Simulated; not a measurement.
# Relative stability

Two relaxed structures of C2H4OSi, singlet (PBE0-D4/def2-TZVP; forces vanish, vibrations not checked).

A:

```json
{"atom": "C1", "x (Å)": "-0.9633", "y (Å)": "1.2823", "z (Å)": "-1.4497"}
{"atom": "C2", "x (Å)": "-0.3362", "y (Å)": "0.7019", "z (Å)": "-0.5978"}
{"atom": "Si3", "x (Å)": "0.6235", "y (Å)": "-0.1909", "z (Å)": "0.6767"}
{"atom": "O4", "x (Å)": "-0.1275", "y (Å)": "-1.5792", "z (Å)": "1.1275"}
{"atom": "H5", "x (Å)": "-1.5179", "y (Å)": "1.7994", "z (Å)": "-2.1993"}
{"atom": "H6", "x (Å)": "0.7227", "y (Å)": "0.6357", "z (Å)": "1.8973"}
{"atom": "H7", "x (Å)": "1.9695", "y (Å)": "-0.4490", "z (Å)": "0.1055"}
{"atom": "H8", "x (Å)": "-0.3708", "y (Å)": "-2.2002", "z (Å)": "0.4398"}
```

B:

C1  (-0.835, 1.038, -1.431)
C2  (-0.222, 0.420, -0.441)
Si3  (0.908, -0.159, 0.801)
O4  (-0.668, -0.616, 0.392)
H5  (-1.845, 0.769, -1.720)
H6  (1.079, 0.522, 2.100)
H7  (1.974, -1.140, 0.511)
H8  (-0.328, 1.826, -1.970)
(Å)

Computed with an electronic-structure code (basis: def2-TZVPP); correlated methods freeze the cores. B3LYP uses VWN-RPA correlation.

(1) Which structure is lower at CCSD(T), and by how much? (Judge from chemistry; the value comes from the calculation.)

T1 diagnostic: at most 0.016.

Results:

(1) Computed: A, by 1.210 eV (electronic energy, against the other). By their contacts, A is C₂H₄OSi (C#C[SiH2]O) and B is C₂H₄OSi (C=C1O[SiH2]1).

All methods give the same order:

```csv
method,E(B) − E(A) (eV)
PBE-D4,0.725
r2SCAN-D4,0.896
PBE0-D4,0.857
B3LYP-D4,1.059
wB97M-V,1.075
HF,1.536
MP2,1.293
CCSD,1.269
CCSD(T),1.210
```

For scale, one of the runs: CCSD(T)/def2-TZVPP, 191 basis functions, launched by `dft run in.yaml --threads 2 --pin off --events-out ev --progress --plain --max-ram 4352MiB`. The run took 57 s on 2 CPU threads of an Arm Neoverse V1 (shared host), with 2.1 GiB of host memory at its peak.
